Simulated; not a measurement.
`C[CH](C)[Zn][Cl]` → `C[CH2][Zn][Cl]` + `[CH2]` (triplet) at 298.15 K and 1 bar (formal loss of a carbene).

Program: an electronic-structure code. Geometries: PBE0-D4/def2-TZVP. ΔE: electronic, gas phase. CCSD(T)/CBS adds triple-zeta CCSD(T) − MP2 to the extrapolated MP2 energy (def2 sets, frozen cores). This one scheme is used for every species. Triplets are unrestricted, without spin–orbit coupling. Scalar relativity is left out up to krypton. Each species was taken in one conformer, which may not be the lowest.

| species | CCSD(T)/CBS energy (Eh) | H − E (kJ/mol) | S (J/(mol·K)) |
| --- | --- | --- | --- |
| `C[CH](C)[Zn][Cl]` | -2356.58747 | 269.3 | 364.7 |
| `C[CH2][Zn][Cl]` | -2317.32947 | 191.6 | 334.9 |
| `[CH2]` (triplet) | -39.09499 | 55.4 | 195.3 |

H − E and S are ideal-gas, rigid-rotor, harmonic terms from PBE0-D4/def2-TZVP, for one conformer and one mirror image of each species, with the whole ground term of open shells counted as degenerate. 1 Eh = 2625.50 kJ/mol, R = 8.31446 J/(mol·K).

Q: By hand: ΔE, ΔH, ΔS and ΔG.

A: ΔE = (-2317.32947) + (-39.09499) − (-2356.58747) = 0.16301 Eh = 428.0 kJ/mol. Δ(H − E) = 191.6 + 55.4 − 269.3 = -22.3, so ΔH = 405.7 kJ/mol. ΔS = 334.9 + 195.3 − 364.7 = 165.5 J/(mol·K). ΔG = 405.7 − 298.15 × (165.5)/1000 = 356.4 kJ/mol.

Q: By hand: the equilibrium constant, and the temperature at which ΔG would vanish if ΔH and ΔS stayed fixed.

A: log₁₀ K = −ΔG/(RT ln 10) = -62.4. ΔG = 0 at ΔH/ΔS = 2451 K.

The number of gas molecules changes by +1, which sets the sign of ΔS. A doubt of 5 kJ/mol in ΔE shifts log₁₀ K by 0.9 here. Other conformers and mirror images would add mixing entropy, several J/(mol·K) or more a flexible species. A triplet takes part, so the spin changes. These are equilibria of isolated gas molecules and say nothing of rates. Largest T1 diagnostic: 0.013 (customary marks: 0.02 for closed shells, 0.045 for open ones).

Wall-clock times of runs on species here (3 to 12 atoms): PBE0-D4/def2-TZVP relaxation (3 runs), 2.4 to 24 s each; PBE0-D4/def2-TZVP vibrational analysis (3 runs), 1.9 s to 3.1 min each. They ran on 2 to 4 threads of various AMD EPYC, Arm Neoverse and Intel Xeon processors. The hosts were shared, and the program was a development build.
